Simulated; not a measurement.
Isolated molecules relaxed with PBE0-D4/def2-TZVP; ΔE leaves out vibrations. CBS: MP2 limit from def2 TZ/QZ plus the TZ coupled-cluster correction, frozen cores. This one scheme is used for every species. DFT in def2-TZVPP. One conformer a species, not always the lowest.

Reaction (ligand exchange at the Al–N bond): `[NH2][Al]1[CH2][O]1` + CH₃OH → `C[O][Al]1[CH2][O]1` + NH₃

```tsv
level	ΔE (eV)
ωB97X-V	-0.40
PBE0	-0.36
MP2/def2-TZVPP	-0.43
SCS-MP2/def2-QZVPP	-0.43
```

Q: What does CCSD(T)/CBS give? (Best estimate.)

A: Computed: -0.41 eV. The listed levels differ from it by 0.01, 0.05, -0.02, -0.02 eV.

Largest T1 diagnostic among the species: 0.014.

CCSD(T)/CBS has its own doubt, a few kJ/mol and more with outer-core shells, so smaller differences from it don't rank the levels.

Wall times of runs on species here: CCSD(T)/def2-QZVPP single point (2 runs), 10 to 87 s each. They ran on 2 threads of AMD EPYC 7R13 (where recorded). Some shared hosts; development build.
